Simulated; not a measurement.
Two isomers of C3H10Si2: A = `C[SiH]1C[SiH2]C1`, B = `C[Si]1(C)C[SiH2]1`.

Isolated molecules relaxed with PBE0-D4/def2-TZVP; ΔE leaves out vibrations. CCSD(T)/CBS is the MP2 limit (def2-TZVPP, def2-QZVPP) plus CCSD(T) − MP2 in def2-TZVPP, frozen cores. DFT in def2-TZVPP. B3LYP here is the variant with VWN-RPA as its local correlation; programs differ in this. Close contacts that the SMILES don't draw, and that count in the energies: H···Si 1.63 Å in `C[Si]1(C)C[SiH2]1`.

**Question.** Which isomer does CCSD(T)/CBS put lower? Give the gap. (An estimate is asked.)

**Answer.** The program gave: A, by 113.8 kJ/mol.

**Question.** Give E(B) − E(A) in kJ/mol with ωB97M-V, MP2/def2-TZVPP, CCSD(T)/def2-TZVPP, PBE0-D4, HF/def2-TZVPP, B3LYP, PBE-D4. (Best estimate.)

**Answer.** The program gave: ωB97M-V 107.3, MP2/def2-TZVPP 120.6, CCSD(T)/def2-TZVPP 110.5, PBE0-D4 106.0, HF/def2-TZVPP 137.5, B3LYP 106.4, PBE-D4 92.7. None reverses the order clearly.

Largest T1 diagnostic: 0.013.

From PBE to PBE0 (25 % exact exchange), in def2-TZVPP and without D4, E(B) − E(A) moves by +13.3 kJ/mol. In def2-TZVPP, CCSD(T) changes the Hartree–Fock value by −27.0 kJ/mol (the triples alone add −4.2 kJ/mol) and MP2 changes it by −16.8 kJ/mol.

Wall times of runs on species here (15 atoms): PBE-D4/def2-TZVPP single point (2 runs), 2.3 to 3 s each; B97M-V/def2-TZVPP single point, 7 s; PBE0-D4/def2-TZVP relaxation (2 runs), 24 to 37 s each; CCSD(T)/def2-TZVPP single point (2 runs), 4 to 9.5 min each. They ran on 4 threads of AMD EPYC 7B13 or Intel Xeon 6975P-C. The hosts were shared, so the times are rough. The program was a development build.
